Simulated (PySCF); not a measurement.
Constitutional and geometric isomers with formula C2H7BO. Isolated molecules, 0 K electronic values unless said otherwise. One relaxed conformer stands for each flexible species; it need not be the lowest. Strings in code marks are SMILES.

The four lowest singlet excitations (Tamm–Dancoff). All values below come from PySCF with B3LYP-D3(BJ)/def2-TZVP // PBE0-D4/def2-TZVP. B3LYP has the VWN-RPA correlation part, as in Gaussian. Excitations are Tamm–Dancoff values on a coarser integration grid. The basis has no diffuse functions, so Rydberg states are missing or too high.

```tsv
state	energy (eV)	wavelength (nm)	oscillator strength
S1	6.69	185	0.002
S2	8.15	152	0.000
S3	8.23	151	0.013
S4	8.25	150	0.186
```

Task: Say which member gives these states.
A) `CB(C)O` (C–B–O–H torsion 2°)
B) `CBCO` (C–B–C–O torsion -179°, B–C–O–H torsion -1°)
C) `CCBO` (C–C–B–O torsion 0°, C–B–O–H torsion 0°)
D) `CBOC` (C–B–O–C torsion 180°)

Result: D, `CBOC` (C–B–O–C torsion 180°)
